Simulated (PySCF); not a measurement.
Zero-point energy (kcal/mol) of eight silicon and germanium compounds: PBE-D3(BJ) beside PBE0-D3(BJ), computed with PySCF for isolated molecules in the bases named; differences from unrounded values. The eight are the first of their class met in an unordered collection, after screening for sound electronic states; none was chosen by its value. Each level has its own optimised geometry.

| molecule | basis | PBE0-D3(BJ) | PBE-D3(BJ) | difference |
|---|---|---|---|---|
| C₃H₈O₂Si, SMILES O[Si@H](C=C)OC | def2-SVP | 68.30 | … | … |
| C4H7FSi, SMILES C1[C@]([SiH3])(CC=1)F | def2-SVP | 58.89 | 56.76 | -2.13 |
| C3H10O2Si, SMILES O(CC)[Si@H](O)C | def2-SVP | 82.11 | 79.38 | -2.72 |
| CH₆F₂Si₃, SMILES F[Si@@H]1C[Si@H](F)[SiH2]1 | def2-SVP | 42.30 | 40.80 | -1.51 |
| CH₆FNOSi₂, SMILES F[Si@H]1N[SiH2]CO1 | def2-SVP | 49.35 | 47.52 | -1.84 |
| GeH7NSi, SMILES N[SiH2][GeH3] | def2-SVP | 41.44 | 40.09 | -1.35 |
| Si(F)(NH2)3 (FH6N3Si), SMILES N[Si](N)(N)F | def2-SVP | 51.69 | … | … |
| C₃H₈OSi, SMILES O[SiH]1CCC1 | def2-SVP | 65.82 | … | … |

Problem. Complete the blanks. (The exact figures need the calculation; the answer reports its results.)

Solution. 
- C₃H₈O₂Si, SMILES O[Si@H](C=C)OC, PBE-D3(BJ): 65.92
- C₃H₈O₂Si, SMILES O[Si@H](C=C)OC, difference: -2.38
- C₃H₈OSi, SMILES O[SiH]1CCC1, PBE-D3(BJ): 63.70
- C₃H₈OSi, SMILES O[SiH]1CCC1, difference: -2.12
- Si(F)(NH2)3 (FH6N3Si), SMILES N[Si](N)(N)F, PBE-D3(BJ): 50.07
- Si(F)(NH2)3 (FH6N3Si), SMILES N[Si](N)(N)F, difference: -1.62

PBE-D3(BJ) lies below PBE0-D3(BJ) in 8 and above it in 0 of the eight; the mean signed difference is -1.96 and the largest -2.72 kcal/mol.
